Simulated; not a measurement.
## Abstraction of F: AlF3 + C3H7 → AlF2 + C3H7F

Species: AlF3 `[F][Al]([F])[F]`, singlet; C3H7 (methylethyl) `C[CH]C`, doublet; AlF2 `[F][Al][F]`, doublet; C3H7F (2-fluoropropane) `CC(C)F`, singlet. A radical takes F: the energy is the difference in strength between the Al–F bond broken and the C–F bond made.

Shapes, held fixed at every level: PBE0-D4/def2-TZVP. Programs: an electronic-structure code. Electronic energies: no zero-point or thermal term.

```tsv
level	kind	ΔE (kJ/mol)	less CCSD(T)/CBS estimate
HF/def2-TZVPP	Hartree–Fock	+174.6	+11.7
r2SCAN-D4/def2-TZVPP	meta-GGA	+161.6	-1.3
BHLYP-D4/def2-TZVPP	global hybrid	+167.1	+4.2
PBE0-D4/def2-TZVPP	global hybrid	+146.5	-16.4
MP2/def2-TZVPP	perturbation theory	+156.0	-6.9
CCSD/def2-TZVPP	coupled cluster or CI	+165.5	+2.6
CCSD(T)/CBS estimate	coupled cluster or CI	+162.9	0.0
```

The highest level, CCSD(T)/CBS estimate, gives ΔE = +162.9 kJ/mol; the levels span +146.5 to +174.6. The column of differences is taken from that level and isn't an error. No measured value is set beside it here. Open shells run unrestricted unless RO is named. The CBS estimate extrapolates MP2 from def2-TZVPP and def2-QZVPP and adds CCSD(T) − MP2 in the triple-zeta set, cores frozen.

Run times: 19 of the runs behind this (inputs of 3 to 11 atoms) needed 0.35 s to 6.4 min of wall time each (median 3.3 s), on 2 to 4 threads of AMD EPYC 9R45 (where recorded). Some hosts were shared, and the program was a development build.
